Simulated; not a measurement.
Reactions of C6H14O, SMILES `CCCCC(C)O`.

Program: an electronic-structure code. Geometries: PBE0-D4/def2-TZVP. ΔE: electronic, gas phase. CCSD(T)/CBS is the MP2 limit (def2-TZVPP, def2-QZVPP) plus CCSD(T) − MP2 in def2-TZVPP, frozen cores. This one scheme is used for every species. Functionals use def2-TZVPP. Triplets are unrestricted, without spin–orbit coupling. For Se outer-core shells are correlated without core-valence functions, which leaves a few kJ/mol of doubt a bond. Scalar relativity is left out up to krypton. Each species was taken in one conformer, which may not be the lowest.

| reaction | MP2/CBS(def2) (kJ/mol) | CCSD(T)/def2-SVP (kJ/mol) | B2PLYP (kJ/mol) | PBE-D4 (kJ/mol) | CCSD(T)/CBS(def2) (kJ/mol) |
| --- | --- | --- | --- | --- | --- |
| `CCCCC(C)O` + H₂ → `CCCC(C)O` + CH₄ | -65 | -66 | -76 | -67 | -68 |
| `CCCCC(C)O` + H₂O → ethanol + `CCC(C)O` | 54 | 37 | 34 | 37 | 47 |
| `CCCCC(C)O` → `CCC(C)(O)CC` | -17 | -14 | -7 | -10 | -14 |
| `CCCCC(C)O` → `CCCOCCC` | 52 | 42 | 38 | 41 | 47 |
| `CCCCC(C)O` → `[CH2]` (triplet) + `CCCCCO` | 466 | 437 | 439 | 455 | 452 |
| `CCCCC(C)O` + ethane → `CCCCC(O)CC` + CH₄ | -10 | -7 | -4 | -6 | -9 |
| `CCCCC(C)O` + H₂Se → `CC[SeH]` + `CCC(C)O` | -2 | 20 | -3 | -1 | 1 |
| `CCCCC(C)O` + `CC(N)=O` → `CCCCNC(C)=O` + ethanol | 29 | 24 | 22 | 23 | 26 |

Largest T1 diagnostic: 0.014, for `CC(N)=O`.

Wall times of runs on species here: CCSD(T)/def2-TZVPP single point (17 runs), 0.1 s to 2.8 min each. They ran on 2 to 4 threads of various AMD EPYC, Arm Neoverse and Intel Xeon processors (where recorded), plus one NVIDIA H100 GPU for 7 of the runs. Some shared hosts and GPUs; development build.
